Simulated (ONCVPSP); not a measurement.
## Building the ONCV potential for rubidium (Rb) (LDA (Perdew-Zunger), scalar-relativistic).

| Item | Value |
| --- | --- |
| Element | Rb (Z = 37) |
| Generator | ONCVPSP 4.0.1 |
| Type | optimised norm-conserving Vanderbilt (ONCV) |
| Functional | LDA (Perdew-Zunger) |
| Relativity | scalar-relativistic |
| Frozen core | [Kr] |
| Valence charge | 1 |
| Reference configuration | 5s0.5 5p0.5 |
| Partial waves | 5s: rc 3.15 bohr, ncon 4, nbas 8, qcut 2.4 1/bohr, 3 projectors, debl 3.9 Ha; 5p: rc 4.00 bohr, ncon 4, nbas 7, qcut 1.8 1/bohr, 2 projectors, debl 2.4 Ha; d scattering state at 0.36 Ha: rc 3.20 bohr, ncon 4, nbas 7, qcut 2.7 1/bohr, 1 projector |
| Local potential | polynomial inside 3.05 bohr (lpopt 3, dvloc0 6 Ha) |
| Core correction | Teter function, fcfact 2, rcfact 1.55 |

All-electron outer shells of the reference configuration (LDA (Perdew-Zunger), scalar-relativistic, ld1.x):

| shell | level (eV) | outermost node (bohr) | outermost maximum (bohr) |
| --- | --- | --- | --- |
| 4p | -16.77 | 0.64 | 1.42 |
| 5s | -2.73 | 1.78 | 4.16 |
| 5p | -1.12 | 2.19 | 6.14 |

Question: Is a potential produced?

Answer: No. ONCVPSP 4.0.1 stopped with "optimize: ERROR ps0norm > uunorm, code will stop": the continuity conditions at rc already need more norm inside rc than the all-electron wave has, so norm conservation cannot be met. It happened in the s channel.

Time and hardware: the ONCVPSP run behind this lasted 0.67 s of wall time on one thread (processor not recorded).
